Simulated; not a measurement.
A set of 12 reactions (substitution), with CCSD(T)/CBS values in kJ/mol:

```
                                                                                               reaction     ΔE
                                                            `CC(O)N[SiH3]` + NH₃ → `CC(N)N[SiH3]` + H₂O    0.1
                                                  `C#C[SiH](F)OC` + `CNBN` → `CN(C)BN` + `C#C[SiH](O)F`  -31.7
                                               `FC[SiH](F)[AlH2]` + `C#CO` → `C#COCF` + `F[SiH2][AlH2]`   36.7
                                                                  `CC(C)=CBF` + NH₃ → `CC(C)=CN` + `BF`   90.4
`CC(C)[NH][Al]([F])[F]` + `C[CH](C)[Ga]([OH])[SH]` → `CC(C)[O][Ga]([SH])[CH](C)C` + `[NH2][Al]([F])[F]`    6.3
                                      `C=C[SiH2][S][GeH3]` + `C1=CN1` → `C=CN1C=C1` + `[SiH3][S][GeH3]`   47.2
                                                                      `CSCB(N)F` + H₂S → `CSCS` + `NBF`   54.6
                                                                 `CCCCCCCS` + CH₃OH → `CCCOC` + `CCCCS`   23.7
                                                                             `CBCF` + HI → `FCI` + `BC`   52.9
                                                 `CCCSCC` + `[OH][InH][Cl]` → `CC[O][InH][Cl]` + `CCSC`   48.8
                                             `C=CCN[SiH3]` + `[OH][GaH2]` → `C=C[O][GaH2]` + `CN[SiH3]`   37.3
                                       `C#C[SiH](F)OC` + `[OH][Cd][F]` → `C[O][Cd][F]` + `C#C[SiH](O)F`   12.9
```

Isolated molecules relaxed with PBE0-D4/def2-TZVP; ΔE leaves out vibrations. CCSD(T)/CBS is the MP2 limit (def2-TZVPP, def2-QZVPP) plus CCSD(T) − MP2 in def2-TZVPP, frozen cores. This one scheme is used for every species. Functionals use def2-TZVPP. Elements past krypton have def2 core potentials. For Cd, Ga, Ge, I, In outer-core shells are correlated without core-valence functions, which leaves a few kJ/mol of doubt a bond. Scalar relativity is left out up to krypton. Each species was taken in one conformer, which may not be the lowest.

Q: Give the mean, mean absolute and largest difference (level minus CCSD(T)/CBS, kJ/mol) for: PBE-D4, r2SCAN-D4, ωB97X-V, ωB97M-V, PBE, r2SCAN, PBE0, HF/def2-TZVPP, MP2/def2-TZVPP, SCS-MP2/def2-TZVPP, CCSD(T)/def2-TZVPP, HF/def2-QZVPP, SCS-MP2/def2-QZVPP, HF/CBS(def2). (Estimate.)

A: The calculation gave: 
| level | mean | mean absolute | largest |
| --- | --- | --- | --- |
| PBE-D4 | -3.0 | 4.6 | -11.3 |
| r2SCAN-D4 | -2.2 | 4.7 | -11.2 |
| ωB97X-V | -1.8 | 4.7 | -8.3 |
| ωB97M-V | 0.1 | 2.9 | 7.2 |
| PBE | -3.8 | 6.3 | -12.8 |
| r2SCAN | -2.5 | 5.2 | -11.8 |
| PBE0 | -2.1 | 4.9 | -9.6 |
| HF/def2-TZVPP | -4.2 | 10.0 | -21.5 |
| MP2/def2-TZVPP | -0.7 | 2.2 | 5.1 |
| SCS-MP2/def2-TZVPP | -2.1 | 2.7 | -7.8 |
| CCSD(T)/def2-TZVPP | -1.1 | 2.5 | -5.7 |
| HF/def2-QZVPP | -4.3 | 10.0 | -21.7 |
| SCS-MP2/def2-QZVPP | -1.4 | 2.1 | -4.3 |
| HF/CBS(def2) | -4.3 | 10.0 | -21.8 |

The largest T1 diagnostic in the set is 0.018, for `C[O][Cd][F]` (customary mark 0.02).

CCSD(T)/CBS is a level of theory with its own doubt, and the functionals carry their triple-zeta basis error, so these figures describe this set and don't rank the functionals.

Wall times of runs on species here (2 to 24 atoms): PBE-D4/def2-TZVPP single point (45 runs), 0.2 to 10 s each on 2 to 4 threads, plus one NVIDIA H100 GPU for 7 of the runs; r2SCAN-D4/def2-TZVPP single point (45 runs), 0.45 to 11 s each on 2 to 4 threads, plus one NVIDIA H100 GPU for 7 of the runs; wB97X-V/def2-TZVPP single point (45 runs), 0.45 to 15 s each on 2 to 4 threads, plus one NVIDIA H100 GPU for 7 of the runs; wB97M-V/def2-TZVPP single point (45 runs), 0.55 to 21 s each on 2 to 4 threads, plus one NVIDIA H100 GPU for 7 of the runs; PBE0-D4/def2-TZVP relaxation (45 runs), 0.6 s to 2.4 min each on 2 to 4 threads, plus one NVIDIA H100 GPU for 7 of the runs; PBE0-D4/def2-TZVP vibrational analysis (35 runs), 0.8 s to 4.7 min each on 2 to 4 threads, plus one NVIDIA H100 GPU for one of the runs. They ran on various AMD EPYC, Arm Neoverse and Intel Xeon processors (where recorded). Some hosts and some GPUs were shared, and the program was a development build.
